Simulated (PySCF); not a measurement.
**NMR parameters of GeH3(NEt2)**

GeH3(NEt2), C4H13GeN, point group C1.

Geometry:
| atom | x (Å) | y (Å) | z (Å) |
| --- | --- | --- | --- |
| Ge1 | 0.929 | 1.866 | 0.685 |
| H2 | 0.529 | 2.146 | 2.145 |
| H3 | 2.458 | 1.808 | 0.516 |
| H4 | 0.383 | 3.011 | -0.210 |
| N5 | 0.275 | 0.207 | 0.265 |
| C6 | -1.031 | -0.188 | 0.747 |
| C7 | -2.210 | 0.357 | -0.054 |
| C8 | 0.787 | -0.509 | -0.888 |
| C9 | 1.389 | -1.863 | -0.537 |
| H10 | -1.131 | 0.128 | 1.800 |
| H11 | -1.084 | -1.292 | 0.770 |
| H12 | -2.220 | 1.458 | -0.042 |
| H13 | -2.163 | 0.037 | -1.107 |
| H14 | -3.168 | 0.004 | 0.360 |
| H15 | -0.003 | -0.642 | -1.655 |
| H16 | 1.560 | 0.105 | -1.381 |
| H17 | 2.218 | -1.740 | 0.176 |
| H18 | 0.646 | -2.527 | -0.071 |
| H19 | 1.773 | -2.372 | -1.436 |

GIAO calculations in PySCF on the PBE0-D3(BJ)/def2-SVP structure: isolated species, non-relativistic, equivalent atoms averaged; basis pcSseg-1 (pcSseg-2 on Ge).

Q: Give the isotropic shieldings (ppm) with B3LYP, PBE, PBE0.

A: 
| atoms | environment | B3LYP | PBE | PBE0 |
| --- | --- | --- | --- | --- |
| Ge1 | germanium bonded to N, 3 H | 1424 | 1401 | 1456 |
| N5 | nitrogen bonded to 2 C, Ge | 222.4 | 218.5 | 232.3 |
| C6/C8 | carbon bonded to C, N, 2 H | 133.9 | 133.7 | 140.3 |
| C7/C9 | carbon bonded to C, 3 H | 164.2 | 165.8 | 169.7 |
| H2/H3/H4 | hydrogen on a germanium bonded to N | 26.63 | 26.19 | 26.48 |
| H10/H11/H15/H16 | hydrogen on a carbon bonded to C, N | 28.58 | 28.25 | 28.50 |
| H12/H13/H14/H17/H18/H19 | hydrogen on a carbon bonded to C | 30.39 | 30.23 | 30.30 |
| HOMO–LUMO gap (eV) | – | 6.29 | 4.61 | 6.73 |

Q: And the chemical shifts, against references computed in the same way?

A: 
```tsv
atoms	nucleus, reference	B3LYP	PBE	PBE0
N5	15N, NH3	41.1	46.6	33.4
C6/C8	13C, TMS	45.3	46.3	44.1
C7/C9	13C, TMS	15.1	14.2	14.7
H2/H3/H4	1H, TMS	4.76	5.01	4.79
H10/H11/H15/H16	1H, TMS	2.80	2.95	2.76
H12/H13/H14/H17/H18/H19	1H, TMS	0.99	0.97	0.97
```

Q: Which part of the shielding of Ge1 depends on the functional?

A: Diamagnetic: B3LYP 2758, PBE 2759, PBE0 2759 ppm; paramagnetic: B3LYP -1335, PBE -1358, PBE0 -1303 ppm. The diamagnetic part, set mainly by inner electrons, hardly moves; the paramagnetic part goes with low-lying magnetically allowed excitations and carries the spread.

Q: What couplings does PBE/pcJ-1 (pcSseg-1 on Ge) (spin–dipole term only in couplings to heteroatoms) give?

A: 1J(C6,H10) = 124.8, 1J(C7,H12) = 120.4, 1J(C6,C7) = 32.6, 1J(N5,C6) = -5.5, 2J(H10,H11) = -14.5, 2J(H2,H3) = 14.4, 2J(H12,H13) = -12.2, 2J(H2,N5) = -4.8, 2J(C6,H12) = -2.8, 3J(H10,H12) = 7.3, 3J(C6,H15) = 6.2, 3J(N5,H12) = -2.9 Hz (averaged over equivalent pairs; isotopes 13C, 1H, 15N).

Relativistic effects, spin–orbit coupling among them, are left out; they matter for Ge and for the light atoms bonded to it. Experimental scales use liquid or dissolved standards, which lie at an offset from isolated NH3 (liquid NH3: subtract about 20 ppm).

Wall times with 19 atoms in the input: B3LYP/pcSseg-1 Ge:pcSseg-2 NMR shielding, 31 s; PBE0/pcSseg-1 Ge:pcSseg-2 NMR shielding, 44 s; PBE/pcSseg-1 Ge:pcSseg-2 NMR shielding, 47 s; PBE/pcJ-1 Ge:pcSseg-1 indirect spin-spin coupling, 68 s. They ran on one thread of Arm Neoverse V1. Each time covers all that its run computed. The hosts were shared with other jobs, which can slow a run.
